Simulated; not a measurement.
Reactions of FGeH₅Si, SMILES `[F][GeH2][SiH3]`.

Program: an electronic-structure code. Geometries: PBE0-D4/def2-TZVP. ΔE: electronic, gas phase. CCSD(T)/CBS is the MP2 limit (def2-TZVPP, def2-QZVPP) plus CCSD(T) − MP2 in def2-TZVPP, frozen cores. This one scheme is used for every species. Open shells (•) are unrestricted, without spin–orbit coupling. def2 core potentials past Kr. For Ge, I, Se outer-core shells are correlated without core-valence functions, which leaves a few kJ/mol of doubt a bond. Scalar relativity is left out up to krypton. One conformer a species, not always the lowest.

Task: Order these by ΔE at CCSD(T)/CBS, lowest first. (Estimate.)
A. `[F][GeH2][SiH3]` + `BN([SiH3])C=C` → `BN(C=C)[SiH2][SiH3]` + `[F][GeH3]`
B. `[F][GeH2][SiH3]` + `C[Se]B(F)F` → `C[Se][GeH2][F]` + `FB(F)[SiH3]`
C. `[F][GeH2][SiH3]` + `COCC=O` → `O=[CH][GeH2][SiH3]` + `COCF`
D. `[F][GeH2][SiH3]` + `[CH3][AlH][OH]` → `[CH3][AlH][O][SiH3]` + `[F][GeH3]`
E. `[F][GeH2][SiH3]` + `CC(Cl)I` → `C[CH](Cl)[GeH2][F]` + `[SiH3]I`
F. `[F][GeH2][SiH3]` + `FC1C=C1S` → `[F][GeH2][SiH2]S` + `FC1C=C1`
G. `[F][GeH2][SiH3]` + `FC[SiH2]I` → `[SiH3]C[SiH2]I` + `[F][GeH2][F]`
H. `[F][GeH2][SiH3]` → `[F][GeH2]`• + `[SiH3]`•

Result: G (-1.90 eV), E (-1.15 eV), D (-0.97 eV), F (-0.83 eV), A (+0.16 eV), B (+0.27 eV), C (+1.10 eV), H (+3.39 eV).

Largest T1 diagnostic: 0.015, for `[SiH3]`•.

Wall-clock times of runs on species here: PBE0-D4/def2-TZVP vibrational analysis (18 runs), 15 s to 3.6 min each. They ran on 2 to 4 threads of various AMD EPYC, Arm Neoverse and Intel Xeon processors (where recorded), plus one NVIDIA H100 GPU for 2 of the runs. Some shared hosts and GPUs; development build.
